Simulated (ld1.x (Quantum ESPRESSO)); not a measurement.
# Plane-wave convergence, TM potential for Ce

| Property | Result |
| --- | --- |
| Element | cerium (Ce) |
| Generator | ld1.x (Quantum ESPRESSO) 7.5 |
| Type | norm-conserving Troullier–Martins (Kleinman–Bylander form) |
| Functional | PBE |
| Relativity | scalar-relativistic |
| Frozen core | [Kr] 4d10 4f1 |
| Valence charge | 11 |
| Reference configuration | 5s2 5p6 5d2 6s1 6p0 |
| Partial waves | 5p (bound): rc 2.55 bohr; 5d (bound): rc 2.40 bohr; 5s (bound): rc 1.85 bohr |
| Local potential | the s channel |
| Core correction | none |

Occupied shells without a wave of their own: 6s. They enter only through the test configuration that unscreens the potential.

The pseudo-atom Hamiltonian at the reference potential is diagonalised in spherical Bessel functions j_l(qr) that vanish at 20 bohr, with q² up to the cutoff. All-electron valence levels (Ry): 5p -1.5986, 6p -0.0774, 5d -0.1551, 5s -2.8661, 6s -0.2348.

Problem. How do the lowest levels (Ry) of each channel move with the cutoff, and are there ghosts?

Solution.

```tsv
cutoff (Ry)	p #1	p #2	d #1	d #2	s #1	s #2	s #3	f #1	Σ f·Δε (mRy)
8	-1.5843	-0.0764	-0.1394	0.0432	-2.6088	-0.2137	0.0069	0.0879	661.2
12	-1.5942	-0.0775	-0.1540	0.0418	-2.7723	-0.2294	0.0039	0.0879	229.9
15	-1.5960	-0.0778	-0.1549	0.0418	-2.8192	-0.2357	0.0027	0.0879	116.9
21	-1.5983	-0.0783	-0.1550	0.0417	-2.8469	-0.2414	0.0015	0.0879	41.8
25	-1.5986	-0.0785	-0.1551	0.0417	-2.8472	-0.2415	0.0015	0.0879	39.7
35	-1.5986	-0.0785	-0.1551	0.0417	-2.8583	-0.2420	0.0014	0.0879	16.6
45	-1.5986	-0.0785	-0.1551	0.0417	-2.8647	-0.2428	0.0013	0.0879	2.8
50	-1.5986	-0.0785	-0.1551	0.0417	-2.8653	-0.2429	0.0013	0.0879	1.7
60	-1.5986	-0.0785	-0.1551	0.0417	-2.8653	-0.2429	0.0013	0.0879	1.5
70	-1.5986	-0.0785	-0.1551	0.0417	-2.8658	-0.2429	0.0013	0.0879	0.7
90	-1.5986	-0.0785	-0.1551	0.0417	-2.8660	-0.2430	0.0013	0.0879	0.1
400	-1.5986	-0.0785	-0.1551	0.0417	-2.8661	-0.2430	0.0013	0.0879	0.0
```

Result: no extra level below or beside the all-electron valence levels (p, d, s, f tested); 10 mRy is reached at 40 Ry and 1 mRy at 70 Ry.

Its largest configuration-test error is -389 meV.

Timing: the calculation behind this took 1.7 s (wall time) on one thread (processor not recorded).
